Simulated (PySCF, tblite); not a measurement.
Isomers of C3H13FOSi3. Method: GFN2-xTB as coded in tblite; computed harmonic values from a numerical Hessian at the method's own geometry, unscaled. Against measured fundamentals such values can be off by several per cent, at times by over 20. Modes of hydrogen on silicon can be 10 to 20 % off. One conformer each.

Electronic energies: PBE0/pcSseg-1 single points on the GFN2-xTB geometries (PySCF, gas phase).

| SMILES | electronic energy, lowest = 0 (kJ/mol) |
| --- | --- |
| C[C@@H](O)C[SiH2][SiH2][SiH2]F | 225.5 |
| CO[C@@H](F)[SiH2][SiH2]C[SiH3] | 418.9 |
| C[Si@](O)(C[SiH3])C[SiH2]F | 0.0 |

**Question.** How do GFN2-xTB zero-point energies change the relative energies?

**Answer.** 
| SMILES | ZPE (kJ/mol) | of it from modes above 1550 cm⁻¹ | electronic (kJ/mol) | with ZPE, lowest = 0 (kJ/mol) | lowest mode (cm⁻¹) | rings |
| --- | --- | --- | --- | --- | --- | --- |
| C[Si@](O)(C[SiH3])C[SiH2]F | 387.8 | 215.6 | 0.0 | 0.0 | 22 | 0 |
| C[C@@H](O)C[SiH2][SiH2][SiH2]F | 390.1 | 206.7 | 225.5 | 227.8 | 27 | 0 |
| CO[C@@H](F)[SiH2][SiH2]C[SiH3] | 375.9 | 198.3 | 418.9 | 406.9 | 19 | 0 |

The zero-point energies span 14.2 kJ/mol, from `CO[C@@H](F)[SiH2][SiH2]C[SiH3]` to `C[C@@H](O)C[SiH2][SiH2][SiH2]F`. The order is unchanged.

**Question.** And how do the electronic energies of GFN2-xTB itself compare?

**Answer.** `C[Si@](O)(C[SiH3])C[SiH2]F` 0.0; `C[C@@H](O)C[SiH2][SiH2][SiH2]F` 130.1; `CO[C@@H](F)[SiH2][SiH2]C[SiH3]` 321.2 kJ/mol, lowest = 0. Against the energies above, taken from the same isomer `C[Si@](O)(C[SiH3])C[SiH2]F`, the largest difference is 97.7 kJ/mol.

Wall time of the runs with 21 atoms in the input: PBE0/pcSseg-1 NMR shielding in PySCF (3 runs), 82 s to 4.3 min each. They ran on one thread of Arm Neoverse N1 or Intel Xeon at 2.5 GHz. Each time covers all that its run computed. The hosts were shared with other jobs, which can slow a run.
